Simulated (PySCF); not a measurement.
Pb, triplet (core potentials on Pb).

PySCF was given this input:
```python
from pyscf import gto, scf, dft

mol = gto.Mole()
mol.atom = '''
    Pb    0.000000    0.000000    0.000000
'''
mol.basis = 'def2-svpd'
mol.ecp = {'Pb': 'def2-svpd'}
mol.charge = 0
mol.spin = 2
mol.verbose = 4
mol.build()

mf = dft.UKS(mol)
mf.xc = 'wb97x_v'
mf = mf.density_fit(auxbasis='def2-universal-jkfit')
mf.kernel()
```

**Question.** What does this run give for the number of basis functions, HOMO energy, <S^2>?

**Answer.** 
```
Item                          Value
-------------------------  --------
number of basis functions        32
HOMO energy                -6.61 eV
<S^2>                         2.004
```

These values belong to the state on which the SCF converged, which isn't shown to be the lowest.
